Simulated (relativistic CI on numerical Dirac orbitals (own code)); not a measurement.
## Rn LII: q coefficients and field-shift factors

Computed by Dirac-Coulomb-Breit CI, orbitals from a KLI potential per configuration, derivatives by finite differences, unscaled Slater integrals, QED left out (own radial code, finite nucleus).

Configuration list (outside the closed core [Ar] 3d10): 4s2.4p5, 4s.4p6, 4s2.4p4.4d, 4s2.4p4.4f, 4s.4p5.4d, 4s.4p5.4f. Double excitations out of closed p, d and f shells are left out; levels of such configurations are missing from the list, as are those of other unlisted configurations, and high levels can miss mixing partners.

With x = (α/α₀)² − 1 an excitation energy changes as ω = ω₀ + qx; K = 2q/ω₀ is the relative enhancement. Terms are leading LS components, so labels can repeat. The field-shift factor is F = δν/δ⟨r²⟩ for the transition from the lowest level.

Lowest level 4s2.4p5 2P°_3/2.

| Level | ω₀ (cm⁻¹) | q (cm⁻¹) | K | F (GHz/fm²) |
| --- | --- | --- | --- | --- |
| 4s2.4p4.4d 4D_3/2 | 1567437 | 90970 | 0.116 | 38.3 |
| 4s2.4p4.4d 4D_5/2 | 1597250 | 103300 | 0.129 | 37.7 |
| 4s2.4p4.4d 4P_1/2 | 1602740 | 105800 | 0.132 | 3.97 |
| 4s2.4p4.4d 2F_7/2 | 1616049 | 91110 | 0.113 | 36.2 |
| 4s2.4p5 2P°_1/2 | 1691964 | 2.23e+06 | 2.64 | -713 |
| 4s2.4p4.4d 2D_3/2 | 1706162 | 100500 | 0.118 | 38.7 |
| 4s2.4p4.4d 2F_7/2 | 1925636 | 454300 | 0.472 | 53.5 |
| 4s2.4p4.4d 4F_9/2 | 1934229 | 452400 | 0.468 | 52.8 |
| 4s2.4p4.4d 2P_1/2 | 1976516 | 501700 | 0.508 | -116 |
| 4s2.4p4.4d 2D_5/2 | 2074063 | 458000 | 0.442 | 58.1 |
| 4s2.4p4.4d 2P_3/2 | 2133823 | 476800 | 0.447 | 50.2 |
| 4s2.4p4.4d 2D_5/2 | 2168640 | 484200 | 0.447 | 42.5 |
| 4s.4p6 2S_1/2 | 2865658 | 2.427e+06 | 1.69 | -6360 |

At this charge energies of transitions that change n are usually good to better than 1 %, and those within a shell (Δn = 0) to a few per cent.
